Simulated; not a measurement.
Neutral copper, 29 electrons, occupied as [Ar] 3d10 4s1. Method: non-relativistic Kohn-Sham, PBEsol, spin-unpolarised, spherical densities, point nucleus; computed with a radial shooting solver on a logarithmic mesh with Libxc functionals.

Unscreened Slater integrals over Kohn-Sham orbitals (eV).

| integral | value |
|---|---|
| F0(4s,4s) | 8.3020 |
| F0(4s,3d) | 10.725 |
| G2(4s,3d) | 1.2744 |
| F0(4s,3p) | 11.013 |
| G1(4s,3p) | 0.47203 |
| F0(4s,3s) | 11.038 |
| G0(4s,3s) | 0.33922 |
| F0(3d,3d) | 25.243 |
| F2(3d,3d) | 11.130 |
| F4(3d,3d) | 6.8307 |
| F0(3d,3p) | 28.434 |
| F2(3d,3p) | 12.997 |
| G1(3d,3p) | 16.041 |
| G3(3d,3p) | 9.6382 |
| F0(3d,3s) | 28.921 |
| G2(3d,3s) | 12.024 |
| F0(3p,3p) | 32.644 |
| F2(3p,3p) | 16.249 |
| F0(3p,3s) | 33.258 |
| G1(3p,3s) | 21.963 |
| F0(3s,3s) | 33.927 |

Run time: the run behind this took 0.1 s on one thread (processor not recorded).
